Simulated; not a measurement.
Values are calculated unless marked as measured or tabulated.
Initial-state core-level shifts of the californium ion Cf+ when its valence configuration changes from [Rn] 5f10 7s1. Level of theory: Dirac Kohn-Sham, PBE, spin-unpolarised, spherical densities, finite nucleus; open shells fill j = l - 1/2 first; Fermi nuclear charge, rms radius 5.84 fm (estimated from 0.836 A^(1/3) + 0.57 fm) (a radial shooting solver on a logarithmic mesh with Libxc functionals). Shifts are changes of the shell-averaged eigenvalues in eV (positive: less bound); the change of the density at the nucleus, which sets a Mossbauer isomer shift, is in e/bohr^3, on a base of 1.028e+07.

| valence | 1s | 3s | 4p | 5s | density at nucleus |
|---|---|---|---|---|---|
| 5f8 7s1 7p2 | -15.043 | -16.381 | -16.301 | -16.157 | +544 |
| 5f8.5 7s1 7p1.5 | -11.053 | -12.001 | -11.957 | -11.878 | +387 |
| 5f9.5 6d0.5 7s1 | -2.281 | -2.549 | -2.542 | -2.528 | +83 |
| 5f8 6d2 7s1 | -9.587 | -10.834 | -10.764 | -10.627 | +364 |
| 5f9 6d1 7s1 | -4.645 | -5.211 | -5.190 | -5.150 | +171 |
| 5f10 6d1 | +1.048 | +1.074 | +1.077 | +1.089 | -275 |
| 5f9 7s1 7p1 | -7.201 | -7.793 | -7.774 | -7.740 | +243 |
| 5f8.5 6d1 7p1.5 | -9.427 | -10.327 | -10.289 | -10.210 | +7 |
| 5f7 6d2 7s1 7p1 | -17.581 | -19.669 | -19.509 | -19.206 | +663 |

Timing: 10 timed runs behind this took 0.26 to 0.32 s of wall time each (median 0.3 s), on one thread (processor not recorded).
